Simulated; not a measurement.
Au(CO)Br (AuCBrO). The state is a singlet with charge 0. Geometry r2SCAN-D4/def2-SVP; atoms count from 1.

```tsv
atom	x (Å)	y (Å)	z (Å)
Au1	0.514	-0.153	0.349
C2	-1.010	0.301	-0.685
O3	-1.925	0.573	-1.308
Br4	2.421	-0.721	1.644
```

In the def2 sets Au takes a core potential; there is no spin–orbit coupling.

Q: Estimate the Mulliken populations from the PBE0/def2-TZVP orbitals of the program.

A: 
| atom | charge (e) | d electrons |
| --- | --- | --- |
| Au1 | 0.38 | 9.37 |
| C2 | 0.04 | – |
| O3 | -0.02 | – |
| Br4 | -0.39 | – |
Mulliken values and Mayer orders depend strongly on the basis.

Q: And the Mayer bond orders between bonded heavy atoms (over 0.3)?

A: Au1–C2 1.11 (1.90 Å); Au1–Br4 0.92 (2.37 Å); C2–O3 2.39 (1.14 Å).
